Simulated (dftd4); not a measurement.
BO, charge +1, singlet, geometry from GFN2-xTB (a state made from the parent by changing its charge); dftd4 with D4 for b97d.

The dftd4 input:
```
$ dftd4 mol.xyz --func b97d --charge 1 --json dftd4.json --noedisp --grad

# file mol.xyz
2

B     -0.00000000    -0.00000000    -0.70456544
O      0.00000000     0.00000000     0.44035340
```

Write the output that dftd4 gives for this input, abridged.


```
                    ____  _____ _____     ____  _  _
      -------------|  _ \|  ___|_   _|---|  _ \| || |------------
     |             | | | | |_    | | ___ | | | | || |_           |
     |             | |_| |  _|   | ||___|| |_| |__   _|          |
     |             |____/|_|     |_|     |____/   |_|            |
     |             ===================================           |
     |            E. Caldeweyher, S. Ehlert & S. Grimme          |
     |          Mulliken Center for Theoretical Chemistry        |
     |                    University of Bonn                     |
      -----------------------------------------------------------

Rational (Becke-Johnson) damping: b97d-D4-ATM
---------------------
  s6         1.0000
  s8         1.6946
  s9         1.0000
  a1         0.2890
  a2         4.1341
 alp        16.0000
--------------------

Dispersion energy:      -1.6310059279095E-03 Eh

Gradient norm:           2.3269435408726E-05 Eh/a0
--------------------------------------------------
     #    Z           dE/dx      dE/dy      dE/dz
--------------------------------------------------
     1    5 B     0.000E+00  0.000E+00 -1.645E-05
     2    8 O     0.000E+00  0.000E+00  1.645E-05
--------------------------------------------------

Virial:
--------------------------------------------------
      component           x          y          z
--------------------------------------------------
          x       0.000E+00  0.000E+00  0.000E+00
          y       0.000E+00  0.000E+00  0.000E+00
          z       0.000E+00  0.000E+00  3.560E-05
--------------------------------------------------

[Info] Dispersion results written to 'dftd4.txt'
[Info] JSON dump of results written to 'dftd4.json'
```
